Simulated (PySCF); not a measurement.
ClCs (SMILES [Cl][Cs]), singlet, at a GFN2-xTB geometry (such geometries of metal compounds can be far from the true shape) (core potentials on Cs).

PySCF was given this input:
```python
from pyscf import gto, scf, dft

mol = gto.M(
    atom='''
Cs   -0.000000   -0.000000   -0.680243
Cl    0.000000    0.000000    2.200785
''',
    basis='def2-svp',
    ecp={'Cs': 'def2-svp'},
    charge=0,
    spin=0,
    verbose=4,
)

mf = dft.RKS(mol)
mf.xc = 'b3lyp5'
mf.grids.atom_grid = (99, 590)
mf.grids.prune = None
mf.kernel()
```

What dipole moment does B3LYP5/def2-SVP run with PySCF give?

9.44 D

Estimate the Mulliken (on the basis functions themselves) charges in atom order that B3LYP5/def2-SVP returns for this input.

Cs1 0.51, Cl2 -0.51

Predict the total energy from B3LYP5/def2-SVP.

-480.211117 Ha

Estimate the number of basis functions that B3LYP5/def2-SVP returns for this input.

42

Predict the HOMO energy from B3LYP5/def2-SVP.

-5.37 eV

Estimate the HOMO-LUMO gap that B3LYP5/def2-SVP returns for this input.

4.06 eV
